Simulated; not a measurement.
All-electron atom: Te in [Kr] 4d10 5s2 5p4.

All-electron calculation, scalar-relativistic Kohn-Sham, PBEsol, spin-polarised, spherical densities, point nucleus; open shells are filled with parallel spins first (spin-orbit coupling, left out, can overturn this in heavy ions). Program: a radial shooting solver on a logarithmic mesh with Libxc functionals.

Energy parts (Ry):
part                        energy
total                 -13583.21628
kinetic                14231.05596
electron-nucleus      -32865.21631
Hartree                 5396.18978
exchange-correlation    -345.24572

Orbitals (lengths in bohr, moments of r in powers of bohr; <r^-3> diverges for s and p1/2; r(max) is where P^2 peaks):
1s up: occ. 1; eigenvalue (Ry) -2323.527; <1/r> 55.55; <r^2> 0.001049; r(max) 0.01794
1s down: occ. 1; eigenvalue (Ry) -2323.523; <1/r> 55.55; <r^2> 0.001049; r(max) 0.01794
2s up: occ. 1; eigenvalue (Ry) -356.3254; <1/r> 12.71; <r^2> 0.01695; r(max) 0.1014
2s down: occ. 1; eigenvalue (Ry) -356.3236; <1/r> 12.71; <r^2> 0.01695; r(max) 0.1014
2p up: occ. 3; eigenvalue (Ry) -319.9197; <1/r> 12.18; <r^2> 0.01340; <r^-3> 5392; r(max) 0.08124
2p down: occ. 3; eigenvalue (Ry) -319.9166; <1/r> 12.18; <r^2> 0.01340; <r^-3> 5392; r(max) 0.08124
3s up: occ. 1; eigenvalue (Ry) -70.88679; <1/r> 4.542; <r^2> 0.1188; r(max) 0.2928
3s down: occ. 1; eigenvalue (Ry) -70.88346; <1/r> 4.542; <r^2> 0.1187; r(max) 0.2928
3p up: occ. 3; eigenvalue (Ry) -59.05475; <1/r> 4.321; <r^2> 0.1191; <r^-3> 1020; r(max) 0.2864
3p down: occ. 3; eigenvalue (Ry) -59.05100; <1/r> 4.321; <r^2> 0.1191; <r^-3> 1020; r(max) 0.2864
3d up: occ. 5; eigenvalue (Ry) -41.15292; <1/r> 4.087; <r^2> 0.1044; <r^-3> 140.5; r(max) 0.2378
3d down: occ. 5; eigenvalue (Ry) -41.14939; <1/r> 4.087; <r^2> 0.1044; <r^-3> 140.5; r(max) 0.2378
4s up: occ. 1; eigenvalue (Ry) -12.06086; <1/r> 1.823; <r^2> 0.6612; r(max) 0.7008
4s down: occ. 1; eigenvalue (Ry) -12.05337; <1/r> 1.823; <r^2> 0.6610; r(max) 0.7009
4p up: occ. 3; eigenvalue (Ry) -8.39258; <1/r> 1.664; <r^2> 0.7699; <r^-3> 194.6; r(max) 0.7379
4p down: occ. 3; eigenvalue (Ry) -8.38462; <1/r> 1.665; <r^2> 0.7689; <r^-3> 194.7; r(max) 0.7380
4d up: occ. 5; eigenvalue (Ry) -3.05652; <1/r> 1.366; <r^2> 1.118; <r^-3> 19.53; r(max) 0.8112
4d down: occ. 5; eigenvalue (Ry) -3.04214; <1/r> 1.370; <r^2> 1.107; <r^-3> 19.62; r(max) 0.8110
5s up: occ. 1; eigenvalue (Ry) -1.14934; <1/r> 0.6221; <r^2> 4.940; r(max) 1.798
5s down: occ. 1; eigenvalue (Ry) -1.06035; <1/r> 0.6270; <r^2> 4.917; r(max) 1.783
5p up: occ. 3; eigenvalue (Ry) -0.47551; <1/r> 0.4866; <r^2> 8.064; <r^-3> 16.05; r(max) 2.170
5p down: occ. 1; eigenvalue (Ry) -0.38368; <1/r> 0.4811; <r^2> 8.470; <r^-3> 15.84; r(max) 2.163

The highest occupied level is 5p down at -5.220 eV. The density falls to 0.001 e/bohr^3 at r = 4.60 bohr. Summed over all electrons, <r^2> = 61.70 bohr^2, which gives a Langevin (diamagnetic) susceptibility term of -48.9 x 10^-6 cm^3/mol.

Cost: the run behind this needed 0.22 s of wall time on one thread (processor not recorded).
